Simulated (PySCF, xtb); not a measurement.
Al2(mu-H)2(H)4 (Al2H6), SMILES [AlH3].[AlH3] (of the two monomers; the molecule is their bridged dimer), neutral, multiplicity 1.

Harmonic wavenumbers (cm⁻¹) from xtb with GFN2-xTB at its own minimum, in rising order: 223, 299, 340, 347, 368, 408, 690, 711, 726, 816, 834, 889, 989, 1146, 1717, 1727, 1767, 1772.

Question: What does PBE-D3(BJ)/def2-TZVP (PySCF 2.14.0) give at its own minimum? (An estimate is asked for; the answer gives what the named calculation found.)

Answer: 193, 365, 406, 453, 466, 602, 679, 712, 718, 785, 1271, 1368, 1426, 1481, 1896, 1901, 1914, 1922. Paired by order, the mean absolute difference is 164 cm⁻¹ and the zero-point energies are 22.5 and 26.5 kcal/mol.
